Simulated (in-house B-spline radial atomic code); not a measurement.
Whole-atom quantities along the 42-electron series, configuration 1s2 2s2 2p6 3s2 3p6 3d10 4s2 4p6 4d3/2(4) 4d5/2(2). Breit and QED terms are first order and not part of the total energy; the density at the nucleus is averaged over the nuclear charge. Computed with an all-electron radial atomic-structure program (B-spline basis): Dirac-Hartree-Fock, jj configuration that fills j = l - 1/2 first, finite nuclei.

| ion | Z | E/Z² (Eh) | Σ<r²> (bohr²) | n(0)/Z³ (bohr⁻³) | Lamb diamagnetic shielding (ppm) | repulsion over attraction | Breit energy (eV) | self-energy (eV) | vacuum polarisation (eV) |
| --- | --- | --- | --- | --- | --- | --- | --- | --- | --- |
| Po42+ | 84 | -2.9923 | 2.5574 | 4.8675 | 10680.1 | 0.0883 | 706.56 | 629.62 | -131.33 |
| At43+ | 85 | ? | ? | ? | ? | ? | ? | ? | ? |
| Rn44+ | 86 | ? | ? | ? | ? | ? | ? | ? | ? |
| Fr45+ | 87 | ? | ? | ? | ? | ? | ? | ? | ? |
| Ra46+ | 88 | -3.0485 | 2.2338 | 5.7764 | 11475 | 0.083721 | 831.5 | 762.93 | -169.08 |
| Ac47+ | 89 | -3.0628 | 2.1619 | 6.0863 | 11682.3 | 0.082611 | 865.28 | 800.05 | -180.18 |
| Th48+ | 90 | -3.077 | 2.0933 | 6.3185 | 11892.3 | 0.081521 | 900.05 | 838.8 | -191.75 |
| Pa49+ | 91 | -3.0914 | 2.0277 | 6.6879 | 12107.1 | 0.080436 | 936 | 879.32 | -204.38 |
| U50+ | 92 | -3.1058 | 1.9649 | 6.9191 | 12324.3 | 0.079374 | 972.97 | 921.65 | -217.39 |
| Np51+ | 93 | -3.1204 | 1.9048 | 7.3548 | 12547.4 | 0.078313 | 1011.23 | 966 | -231.79 |
| Pu52+ | 94 | -3.135 | 1.8472 | 7.6177 | 12772.8 | 0.077276 | 1050.53 | 1012.36 | -246.54 |

Q: Fill in the row of At43+.

A: E/Z² (Eh): -3.0063; Σ<r²> (bohr²): 2.4706; n(0)/Z³ (bohr⁻³): 5.1043; Lamb diamagnetic shielding (ppm): 10874.5; repulsion over attraction: 0.08713; Breit energy (eV): 736.36; self-energy (eV): 660.84; vacuum polarisation (eV): -139.98.

Q: Fill in the row of Rn44+.

A: E/Z² (Eh): -3.0203; Σ<r²> (bohr²): 2.3878; n(0)/Z³ (bohr⁻³): 5.2754; Lamb diamagnetic shielding (ppm): 11071.2; repulsion over attraction: 0.08598; Breit energy (eV): 767.07; self-energy (eV): 693.4; vacuum polarisation (eV): -149.01.

Q: Fill in the row of Fr45+.

A: E/Z² (Eh): -3.0344; Σ<r²> (bohr²): 2.309; n(0)/Z³ (bohr⁻³): 5.5241; Lamb diamagnetic shielding (ppm): 11271.5; repulsion over attraction: 0.084843; Breit energy (eV): 798.79; self-energy (eV): 727.41; vacuum polarisation (eV): -158.75.

Q: With what power of Z does the column «Σ<r²> (bohr²)» change over this range?

A: A fit of the logarithm of its size against log Z from Z = 84 to 94 has slope -2.89. Unscreened non-relativistic hydrogenic orbitals would give -2.

Run times: 11 timed runs behind this needed 0.36 to 1.2 s of wall time each (median 0.46 s), on one thread (processor not recorded).
